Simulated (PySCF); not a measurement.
C₄H₃BO. Atoms are numbered in the order given.

```xyz
9

B     -0.4248    -0.0094     0.0000
C      0.3814     1.3017     0.0000
C      1.0137     2.3564     0.0000
H      1.5782     3.2799     0.0000
C      0.2942    -1.3641     0.0000
C      0.9079    -2.4289     0.0000
H      1.4411    -3.3705     0.0000
O     -1.7929     0.0037     0.0000
H     -2.1356     0.9172     0.0000
```
Charge 0, spin multiplicity 1.

Geometry: PBE-D3(BJ)/def2-SVP. One conformer was computed; it need not be the lowest.

These are r2SCAN/def2-TZVP (PySCF) values and carry that method's errors.

ESP charges are fitted to the potential on shells at 1.4 to 2.0 van der Waals radii. Atomic charges (e):

| atom | IAO | meta-Löwdin | ESP fit | Löwdin |
|---|---|---|---|---|
| B1 | 0.36 | 0.28 | 0.59 | -0.66 |
| C2 | -0.16 | -0.13 | -0.26 | 0.00 |
| C3 | -0.18 | -0.15 | -0.29 | -0.04 |
| H4 | 0.21 | 0.18 | 0.30 | 0.14 |
| C5 | -0.14 | -0.11 | -0.08 | 0.01 |
| C6 | -0.17 | -0.15 | -0.39 | -0.03 |
| H7 | 0.21 | 0.18 | 0.32 | 0.14 |
| O8 | -0.50 | -0.47 | -0.60 | 0.23 |
| H9 | 0.38 | 0.36 | 0.42 | 0.23 |

Computed Mayer and Wiberg (Löwdin basis) orders of the bonds:
```
bond   Mayer  Wiberg
-----  -----  ------
B1–C2   1.11    1.20
C2–C3   2.82    2.85
C3–H4   0.93    0.91
B1–C5   1.08    1.21
C5–C6   2.85    2.85
C6–H7   0.94    0.91
B1–O8   1.37    1.97
O8–H9   0.87    0.93
```
